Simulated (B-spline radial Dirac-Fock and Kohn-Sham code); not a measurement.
Kohn-Sham estimates against Dirac-Fock for the levels of Np⁶⁷⁺

System: the Np⁶⁷⁺ ion, [Ar] 3d8.

The density-functional columns are spherical, spin-unpolarised Dirac-Kohn-Sham results without Breit or QED terms: −ε is minus the orbital energy of the initial state and ΔSCF the difference of two total energies. The reference in the last column comes from ΔSCF Dirac-Fock with Breit, self-energy and vacuum polarisation, finite nucleus, configuration average. All numbers are from a B-spline atomic structure program, in eV; a selection of levels is shown. For the 1s level of heavy atoms much of the gap between ΔSCF and the reference is the Breit and QED part, -762.6 eV here; for other levels the error of the functional can be larger.

```
level    LDA −ε  LDA ΔSCF  Dirac-Fock
   1s  123346.9  124181.4    123417.3
   2s   26832.2   27029.5     27046.9
2p1/2   26108.2   26354.7     26247.4
2p3/2   22041.5   22241.0     22222.4
   3s    9874.6    9956.6      9997.3
3p1/2    9560.8    9648.4      9652.8
3p3/2    8554.4    8632.5      8649.9
   3d    7956.4    8045.3      8038.3
```

Values without a named source are computed, but for edge energies of neutral atoms, which are taken from tables.
